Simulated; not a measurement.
Results of a calculation; reference values are marked as such.
Ionisation of Cm+, [Rn] 5f7 7s2, to Cm2+, [Rn] 5f8, under several functionals. Dirac Kohn-Sham, spin-unpolarised, spherical densities, finite nucleus; open shells fill j = l - 1/2 first; a radial shooting solver on a logarithmic mesh with Libxc functionals.

| functional | E(Cm+) (hartree) | Exc (hartree) | IE (eV) | -e(HOMO) (eV) | <r> HOMO (bohr) | IE error (eV) |
|---|---|---|---|---|---|---|
| OLYP | -31349.1817 | -528.0595 | 10.116 | 10.095 | 3.517 | -2.284 |
| PBE | -31339.3078 | -517.9073 | 10.854 | 10.474 | 3.488 | -1.546 |
| RPBE | -31340.1023 | -518.7098 | 10.679 | 10.362 | 3.504 | -1.721 |
| XLYP | -31342.1410 | -520.7537 | 11.266 | 10.421 | 3.494 | -1.134 |
| SOGGA | -31331.0688 | -509.5980 | 10.636 | 10.408 | 3.479 | -1.764 |
| exchange-only PBE | -31333.3191 | -511.8569 | 11.000 | 9.766 | 3.550 | -1.400 |
| HCTH/407 | -31354.9735 | -534.0417 | 10.309 | 10.432 | 3.514 | -2.091 |

NIST Atomic Spectra Database: 12.4 eV (semi-empirical). Closest: XLYP. The Delta-SCF values span 1.15 eV, the total energies 23.90 hartree. The highest occupied level is 7s1/2. Spin polarisation and multiplet splitting are left out, so open shells lie too high by an amount that depends on their filling.

Beside tabulated values, note that spin-unpolarised runs miss the spin-polarisation part of the exchange energy of open shells.

Timing: 14 timed runs behind this needed 0.18 to 0.2 s of wall time each (median 0.19 s), on one thread (processor not recorded).
